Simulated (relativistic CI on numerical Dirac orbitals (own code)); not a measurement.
**Level scheme of At³²⁺**

These numbers are calculated, not measured: Dirac-Coulomb-Breit CI, KLI orbitals optimised for each configuration, a model potential for QED, unscaled Slater integrals (own radial code, finite nucleus).

Configuration list (outside the closed core [Ar] 3d10): 4s²4p⁶4d¹⁰4f⁷, 4s²4p⁶4d⁹4f⁸, 4s²4p⁶4d¹⁰4f⁶5s, 4s²4p⁶4d¹⁰4f⁵5s², 4s²4p⁶4d¹⁰4f⁶5p, 4s²4p⁵4d¹⁰4f⁸, 4s4p⁶4d¹⁰4f⁸, 4s²4p⁶4d¹⁰4f⁶6s, 4p⁶4d¹⁰4f⁹. Levels of other configurations are missing.

The lowest level is 4s²4p⁶4d¹⁰4f⁷ ⁸S°7/2, with 56 % of that term; Hund's rules for 4s²4p⁶4d¹⁰4f⁷ give ⁸S° with J = 7/2, in agreement.

```
No.  Configuration  Term     J  E (cm⁻¹)   %  Next component (%)  jj configuration (%)
  1  4s²4p⁶4d¹⁰4f⁷   ⁸S°   7/2       0.0  56              29 ⁶P°  4f5/2^5 4f7/2^2 (35)
  2  4s²4p⁶4d¹⁰4f⁷   ⁸S°   7/2   57695.3  17              14 ⁴H°            4f7/2 (66)
  3  4s²4p⁶4d¹⁰4f⁷   ⁶P°   5/2   86959.9  30              27 ⁶D°  4f5/2^5 4f7/2^2 (70)
  4  4s²4p⁶4d¹⁰4f⁷   ⁶I°   9/2   93535.0  27              23 ⁴H°  4f5/2^5 4f7/2^2 (85)
  5  4s²4p⁶4d¹⁰4f⁷   ⁶I°   7/2   93761.1  27              23 ⁴H°  4f5/2^5 4f7/2^2 (60)
  6  4s²4p⁶4d¹⁰4f⁷   ⁶I°  17/2  101527.9  43              32 ⁴K°  4f5/2^5 4f7/2^2 (69)
  7  4s²4p⁶4d¹⁰4f⁷   ⁶P°   3/2  102908.6  47              24 ⁶D°  4f5/2^5 4f7/2^2 (45)
  8  4s²4p⁶4d¹⁰4f⁷   ⁶I°  11/2  109122.9  45              20 ⁴H°  4f5/2^5 4f7/2^2 (57)
  9  4s²4p⁶4d¹⁰4f⁷   ⁶I°  13/2  113990.8  47              16 ⁴H°  4f5/2^5 4f7/2^2 (55)
 10  4s²4p⁶4d¹⁰4f⁷   ⁶I°  15/2  118253.8  60              20 ⁴K°  4f5/2^4 4f7/2^3 (48)
 11  4s²4p⁶4d¹⁰4f⁷   ⁶D°   9/2  119118.4  25              24 ⁶I°  4f5/2^4 4f7/2^3 (57)
 12  4s²4p⁶4d¹⁰4f⁷   ⁴D°   7/2  126470.4  25              15 ⁶D°  4f5/2^5 4f7/2^2 (56)
 13  4s²4p⁶4d¹⁰4f⁷   ⁴G°   5/2  134996.6  21              18 ⁶D°  4f5/2^5 4f7/2^2 (49)
 14  4s²4p⁶4d¹⁰4f⁷   ⁶G°  11/2  142207.7  30              18 ⁶F°  4f5/2^5 4f7/2^2 (50)
 15  4s²4p⁶4d¹⁰4f⁷   ⁶I°   7/2  143723.4  25              18 ⁶D°  4f5/2^4 4f7/2^3 (51)
 16  4s²4p⁶4d¹⁰4f⁷   ⁴F°   9/2  144846.2  20              17 ⁶D°  4f5/2^5 4f7/2^2 (47)
 17  4s²4p⁶4d¹⁰4f⁷   ⁴N°  17/2  147392.9  27              27 ⁶I°  4f5/2^4 4f7/2^3 (64)
 18  4s²4p⁶4d¹⁰4f⁷   ⁶P°   5/2  147931.3  35              19 ⁴D°  4f5/2^4 4f7/2^3 (48)
 19  4s²4p⁶4d¹⁰4f⁷   ⁶D°   1/2  151109.1  83               8 ⁴P°  4f5/2^4 4f7/2^3 (58)
 20  4s²4p⁶4d¹⁰4f⁷   ⁴D°   3/2  151241.9  28              22 ⁴F°  4f5/2^4 4f7/2^3 (46)
 21  4s²4p⁶4d¹⁰4f⁷   ⁶D°   3/2  153802.9  28              24 ⁶P°  4f5/2^4 4f7/2^3 (70)
 22  4s²4p⁶4d¹⁰4f⁷   ⁶H°  13/2  154354.0  17              16 ⁴H°  4f5/2^5 4f7/2^2 (53)
 23  4s²4p⁶4d¹⁰4f⁷   ⁴G°  11/2  155390.7  22              20 ⁶I°  4f5/2^4 4f7/2^3 (47)
 24  4s²4p⁶4d¹⁰4f⁷   ⁶G°  13/2  160304.8  33              21 ⁴H°  4f5/2^4 4f7/2^3 (41)
 25  4s²4p⁶4d¹⁰4f⁷   ⁴F°   7/2  164122.6  24              22 ⁴G°  4f5/2^5 4f7/2^2 (52)
 26  4s²4p⁶4d¹⁰4f⁷   ⁴D°   1/2  168168.4  51              39 ⁶F°  4f5/2^4 4f7/2^3 (45)
 27  4s²4p⁶4d¹⁰4f⁷   ⁴G°   9/2  169938.3  21              17 ⁶D°  4f5/2^4 4f7/2^3 (54)
 28  4s²4p⁶4d¹⁰4f⁷   ⁴N°  19/2  171404.6  41              25 ⁴L°  4f5/2^4 4f7/2^3 (95)
 29  4s²4p⁶4d¹⁰4f⁷   ⁴I°  15/2  172464.2  26              19 ²K°  4f5/2^5 4f7/2^2 (52)
 30  4s²4p⁶4d¹⁰4f⁷   ⁴N°  23/2  173041.2  51              33 ²O°  4f5/2^4 4f7/2^3 (92)
 31  4s²4p⁶4d¹⁰4f⁷   ⁴L°  13/2  175747.3  31              27 ⁴H°  4f5/2^4 4f7/2^3 (88)
 32  4s²4p⁶4d¹⁰4f⁷   ⁶G°   7/2  176105.5  30              12 ⁶D°  4f5/2^4 4f7/2^3 (62)
 33  4s²4p⁶4d¹⁰4f⁷   ⁴G°   9/2  177675.9  22              19 ²H°  4f5/2^4 4f7/2^3 (46)
 34  4s²4p⁶4d¹⁰4f⁷   ⁴K°  11/2  181988.7  31              19 ²I°  4f5/2^4 4f7/2^3 (85)
 35  4s²4p⁶4d¹⁰4f⁷   ⁶G°   5/2  182811.5  29              26 ⁴G°  4f5/2^4 4f7/2^3 (65)
 36  4s²4p⁶4d¹⁰4f⁷   ⁴L°  15/2  183657.5  50              12 ⁴K°  4f5/2^4 4f7/2^3 (78)
 37  4s²4p⁶4d¹⁰4f⁷   ⁴N°  21/2  183929.5  58              15 ⁴M°  4f5/2^4 4f7/2^3 (80)
 38  4s²4p⁶4d¹⁰4f⁷   ⁴H°   7/2  188216.4  25              21 ²G°  4f5/2^4 4f7/2^3 (57)
 39  4s²4p⁶4d¹⁰4f⁷   ⁶F°   5/2  188352.4  24              19 ⁴F°  4f5/2^4 4f7/2^3 (56)
 40  4s²4p⁶4d¹⁰4f⁷   ⁴H°  11/2  189568.3  33              18 ⁴G°  4f5/2^4 4f7/2^3 (87)
 41  4s²4p⁶4d¹⁰4f⁷   ²P°   3/2  191647.6  21              17 ⁴D°  4f5/2^5 4f7/2^2 (39)
 42  4s²4p⁶4d¹⁰4f⁷   ⁴H°   9/2  192848.5  24              20 ⁶G°  4f5/2^4 4f7/2^3 (73)
 43  4s²4p⁶4d¹⁰4f⁷   ⁶F°   3/2  196489.9  38              18 ⁶G°  4f5/2^4 4f7/2^3 (55)
 44  4s²4p⁶4d¹⁰4f⁷   ⁴F°   5/2  196888.1  22              14 ⁴D°  4f5/2^4 4f7/2^3 (49)
 45  4s²4p⁶4d¹⁰4f⁷   ⁴L°  17/2  197196.8  32              28 ⁴N°  4f5/2^3 4f7/2^4 (52)
 46  4s²4p⁶4d¹⁰4f⁷   ⁴G°   7/2  200171.8  20              14 ⁴H°  4f5/2^4 4f7/2^3 (60)
 47  4s²4p⁶4d¹⁰4f⁷   ⁴G°   9/2  201202.7  21              19 ⁶F°  4f5/2^3 4f7/2^4 (61)
 48  4s²4p⁶4d¹⁰4f⁷   ²I°  11/2  201287.4  22              22 ⁴I°  4f5/2^4 4f7/2^3 (67)
 49  4s²4p⁶4d¹⁰4f⁷   ⁶H°  15/2  201601.9  28              20 ²K°  4f5/2^4 4f7/2^3 (87)
 50  4s²4p⁶4d¹⁰4f⁷   ⁴I°  15/2  204798.9  33              30 ⁴K°  4f5/2^4 4f7/2^3 (87)
 51  4s²4p⁶4d¹⁰4f⁷   ⁴I°  13/2  205160.5  29              26 ⁴H°  4f5/2^4 4f7/2^3 (73)
 52  4s²4p⁶4d¹⁰4f⁷   ⁴H°  11/2  206871.7  23              23 ⁴G°  4f5/2^4 4f7/2^3 (50)
 53  4s²4p⁶4d¹⁰4f⁷   ⁶G°   7/2  206901.8  24              21 ⁴G°  4f5/2^4 4f7/2^3 (62)
 54  4s²4p⁶4d¹⁰4f⁷   ⁴L°  19/2  207154.8  42              21 ⁴N°  4f5/2^4 4f7/2^3 (60)
 55  4s²4p⁶4d¹⁰4f⁷   ²H°   9/2  207874.0  23              20 ⁴I°  4f5/2^4 4f7/2^3 (74)
 56  4s²4p⁶4d¹⁰4f⁷   ⁴D°   3/2  209663.7  48              13 ⁴F°  4f5/2^3 4f7/2^4 (52)
 57  4s²4p⁶4d¹⁰4f⁷   ⁴I°  13/2  210226.8  47              22 ²I°  4f5/2^4 4f7/2^3 (78)
 58  4s²4p⁶4d¹⁰4f⁷   ⁴D°   1/2  211115.7  80              11 ²P°  4f5/2^4 4f7/2^3 (52)
 59  4s²4p⁶4d¹⁰4f⁷   ²L°  17/2  211256.1  28              23 ⁴L°  4f5/2^4 4f7/2^3 (70)
 60  4s²4p⁶4d¹⁰4f⁷   ⁴G°   9/2  211970.5  29              22 ⁴H°  4f5/2^4 4f7/2^3 (82)
 61  4s²4p⁶4d¹⁰4f⁷   ²F°   5/2  214013.4  19              15 ⁶P°  4f5/2^3 4f7/2^4 (41)
 62  4s²4p⁶4d¹⁰4f⁷   ⁴H°  11/2  214169.9  24              18 ⁴G°  4f5/2^3 4f7/2^4 (47)
 63  4s²4p⁶4d¹⁰4f⁷   ⁴G°   7/2  214374.9  28              16 ⁴D°  4f5/2^4 4f7/2^3 (48)
 64  4s²4p⁶4d¹⁰4f⁷   ⁴K°  13/2  214411.3  25              23 ⁴L°  4f5/2^4 4f7/2^3 (62)
 65  4s²4p⁶4d¹⁰4f⁷   ⁴G°   5/2  220504.5  51              15 ²F°  4f5/2^4 4f7/2^3 (50)
 66  4s²4p⁶4d¹⁰4f⁷   ⁴L°  19/2  220611.6  35              20 ⁴M°  4f5/2^3 4f7/2^4 (53)
 67  4s²4p⁶4d¹⁰4f⁷   ⁴K°  11/2  222047.3  28              14 ²H°  4f5/2^4 4f7/2^3 (48)
 68  4s²4p⁶4d¹⁰4f⁷   ⁴L°  17/2  222657.9  38              20 ²L°  4f5/2^4 4f7/2^3 (70)
 69  4s²4p⁶4d¹⁰4f⁷   ⁴G°   7/2  224354.8  32              19 ²G°  4f5/2^4 4f7/2^3 (57)
 70  4s²4p⁶4d¹⁰4f⁷   ²I°  13/2  224399.5  30              17 ⁶H°  4f5/2^3 4f7/2^4 (53)
```

Energies count from the lowest computed level; ° marks odd parity. Filled j subshells are mostly left out of the jj labels.

The mean weight of the leading LS term, summed over parents, in these 70 levels is 33 %, and that of the leading jj configuration (from the same eigenvectors) 60 %, so jj coupling describes them better and the LS labels are nominal.

At this charge energies of transitions that change n are usually good to better than 1 %, and those within a shell (Δn = 0) to a few per cent. Terms inside the open d or f shell come out 10 to 20 % too wide with unscaled integrals.

LS names give the leading component of a level, which can be under half, so a name can repeat, a term be missing and a line seem to break the LS rules.

The run behind this took 11 s on one thread (processor not recorded).
